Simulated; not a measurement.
Gd2+, 62 electrons, occupied as [Xe] 4f7 5d0.5 6d0.5 (fractional occupations, a model configuration).

All-electron calculation, Dirac Kohn-Sham, PBE, spin-unpolarised, spherical densities, point nucleus; open shells are shared between the two j in proportion to 2j + 1. Program: a radial shooting solver on a logarithmic mesh with Libxc functionals.

Energy parts (hartree):
| part | energy |
|---|---|
| total | -11279.2276 |
| kinetic | 12301.6703 |
| electron-nucleus | -27672.2716 |
| Hartree | 4340.7516 |
| exchange-correlation | -249.3779 |

Orbitals (lengths in bohr, moments of r in powers of bohr; <r^-3> diverges for s and p1/2):
| orbital | occ. | eigenvalue (hartree) | <r^4> | <r^-3> | <r> | <r^2> |
|---|---|---|---|---|---|---|
| 1s1/2 | 2 | -1839.996 | 1.141e-06 | - | 0.02190 | 0.0006547 |
| 2s1/2 | 2 | -304.1628 | 0.0001808 | - | 0.09274 | 0.01021 |
| 2p1/2 | 2 | -288.8228 | 0.0001119 | - | 0.07746 | 0.007417 |
| 2p3/2 | 4 | -263.2494 | 0.0001470 | 9903 | 0.08430 | 0.008652 |
| 3s1/2 | 2 | -67.90439 | 0.007025 | - | 0.2440 | 0.06814 |
| 3p1/2 | 2 | -61.26252 | 0.006390 | - | 0.2336 | 0.06348 |
| 3p3/2 | 4 | -56.01636 | 0.007835 | 2099 | 0.2467 | 0.07055 |
| 3d3/2 | 4 | -44.55859 | 0.005674 | 352.7 | 0.2187 | 0.05633 |
| 3d5/2 | 6 | -43.41575 | 0.006043 | 313.5 | 0.2228 | 0.05831 |
| 4s1/2 | 2 | -14.16635 | 0.1732 | - | 0.5528 | 0.3451 |
| 4p1/2 | 2 | -11.58108 | 0.1972 | - | 0.5648 | 0.3631 |
| 4p3/2 | 4 | -10.41370 | 0.2414 | 468.2 | 0.5942 | 0.4017 |
| 4d3/2 | 4 | -6.15716 | 0.3454 | 66.79 | 0.6300 | 0.4606 |
| 4d5/2 | 6 | -5.94611 | 0.3688 | 58.56 | 0.6404 | 0.4759 |
| 5s1/2 | 2 | -2.43539 | 5.796 | - | 1.329 | 1.984 |
| 5p1/2 | 2 | -1.72040 | 9.419 | - | 1.481 | 2.484 |
| 5p3/2 | 4 | -1.55748 | 11.90 | 64.57 | 1.570 | 2.790 |
| 4f5/2 | 3 | -0.94522 | 2.372 | 8.303 | 0.8512 | 0.9416 |
| 4f7/2 | 4 | -0.91731 | 2.534 | 8.004 | 0.8628 | 0.9696 |
| 5d3/2 | 0.2 | -0.64588 | 60.84 | 4.659 | 2.260 | 5.941 |
| 5d5/2 | 0.3 | -0.63149 | 65.66 | 4.035 | 2.304 | 6.174 |
| 6d3/2 | 0.2 | -0.26325 | 2281 | 0.7643 | 6.013 | 40.34 |
| 6d5/2 | 0.3 | -0.26085 | 2360 | 0.6850 | 6.064 | 41.04 |

The highest occupied level is 6d5/2 at -7.098 eV. The density falls to 0.001 e/bohr^3 at r = 3.54 bohr. Summed over all electrons, <r^2> = 59.13 bohr^2, which gives a Langevin (diamagnetic) susceptibility term of -46.8 x 10^-6 cm^3/mol.

Timing: the run behind this took 0.2 s of wall time on one thread (processor not recorded).
